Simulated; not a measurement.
Values are calculated unless marked as measured or tabulated.
Species: the radon ion Rn2+. Configuration: [Xe] 4f14 5d9 6s2 6p4 7p1 (not the ground configuration). Level of theory: scalar-relativistic Kohn-Sham, LDA (Slater exchange, VWN5 correlation), spin-unpolarised, spherical densities, point nucleus (a radial shooting solver on a logarithmic mesh with Libxc functionals).

Local quantities along the radius. ELF = 1/(1 + alpha^2) is the electron localisation function; alpha = (tau - tau_W)/tau_unif compares the Pauli kinetic energy density with that of the uniform gas; r v_xc is r times the local exchange-correlation potential (hartree bohr); s = |grad rho|/(2 (3 pi^2)^(1/3) rho^(4/3)) is the reduced gradient; -r V(r) is the screened charge that the Kohn-Sham potential presents (atomic units). tau is taken from the large components.

r (bohr)	ELF	alpha	r v_xc	s	-r V(r)
0.0006852	1.000	0.01950	-0.07846	1.145	85.61
0.0008041	1.000	0.02032	-0.08931	1.044	85.54
0.0009436	1.000	0.02132	-0.1015	0.9568	85.46
0.001116	0.999	0.02263	-0.1160	0.8793	85.36
0.00131	0.999	0.02419	-0.1314	0.8173	85.24
0.001537	0.999	0.02614	-0.1487	0.7655	85.11
0.001804	0.999	0.02861	-0.1677	0.7230	84.95
0.002117	0.999	0.03177	-0.1888	0.6888	84.76
0.002484	0.999	0.03587	-0.2118	0.6624	84.55
0.002939	0.998	0.04159	-0.2380	0.6426	84.28
0.003449	0.998	0.04895	-0.2648	0.6308	83.98
0.004047	0.997	0.05906	-0.2931	0.6258	83.64
0.004749	0.995	0.07327	-0.3226	0.6276	83.24
0.005573	0.991	0.09382	-0.3526	0.6361	82.78
0.00654	0.985	0.1244	-0.3825	0.6512	82.25
0.007737	0.971	0.1741	-0.4126	0.6734	81.61
0.009079	0.941	0.2494	-0.4394	0.6987	80.92
0.01065	0.880	0.3693	-0.4633	0.7235	80.12
0.0125	0.763	0.5572	-0.4845	0.7379	79.21
0.01467	0.592	0.8295	-0.5040	0.7250	78.19
0.01722	0.430	1.152	-0.5250	0.6638	77.03
0.02021	0.343	1.385	-0.5526	0.5481	75.72
0.0239	0.352	1.355	-0.5948	0.4048	74.17
0.02805	0.452	1.102	-0.6495	0.3084	72.52
0.03292	0.595	0.8249	-0.7143	0.2806	70.69
0.03863	0.705	0.6461	-0.7800	0.3092	68.65
0.04533	0.743	0.5883	-0.8364	0.3696	66.41
0.0532	0.696	0.6611	-0.8756	0.4372	63.97
0.06293	0.546	0.9112	-0.8988	0.4766	61.17
0.07385	0.389	1.252	-0.9194	0.4283	58.29
0.08666	0.357	1.343	-0.9642	0.2983	55.20
0.1017	0.477	1.047	-1.044	0.2097	51.92
0.1193	0.643	0.7455	-1.136	0.2330	48.48
0.14	0.710	0.6384	-1.199	0.3286	44.89
0.1657	0.621	0.7820	-1.209	0.4444	41.03
0.1944	0.394	1.240	-1.183	0.4655	37.28
0.2281	0.296	1.541	-1.196	0.2954	33.50
0.2677	0.453	1.098	-1.292	0.1564	29.74
0.3142	0.661	0.7168	-1.409	0.2032	26.05
0.3687	0.716	0.6298	-1.464	0.3322	22.58
0.4361	0.619	0.7851	-1.422	0.4835	19.28
0.5118	0.416	1.185	-1.326	0.5624	16.50
0.6006	0.322	1.452	-1.259	0.4709	14.04
0.7048	0.456	1.092	-1.264	0.3604	11.88
0.8271	0.626	0.7722	-1.284	0.4024	9.984
0.9707	0.625	0.7741	-1.262	0.5281	8.356
1.139	0.489	1.022	-1.194	0.6461	6.998
1.347	0.363	1.324	-1.115	0.6775	5.853
1.581	0.394	1.240	-1.066	0.6479	5.009
1.856	0.544	0.9160	-1.029	0.7065	4.363
2.178	0.636	0.7570	-0.9704	0.9199	3.866
2.555	0.501	0.9976	-0.8715	1.290	3.475
2.999	0.142	2.456	-0.7483	1.709	3.159
3.547	0.026	6.100	-0.6489	1.590	2.918
4.163	0.039	4.959	-0.6274	1.028	2.793
4.885	0.142	2.462	-0.6328	1.153	2.720
5.733	0.216	1.905	-0.6036	1.853	2.641
6.728	0.145	2.431	-0.5225	3.167	2.535
7.895	0.049	4.393	-0.4028	5.769	2.406
9.339	0.008	11.38	-0.2654	12.06	2.266
10.96	0.001	39.21	-0.1519	27.80	2.152

On this mesh the ELF has minima near r = 0.020, 0.087, 0.23, 0.60, 1.3, 3.5 bohr, which separate the shells, and maxima near 0.045 (0.74), 0.14 (0.71), 0.37 (0.72), 0.83 (0.63), 2.2 (0.64), 5.7 (0.22).

Cost: the calculation behind this took 0.32 s of wall time on one thread (processor not recorded).
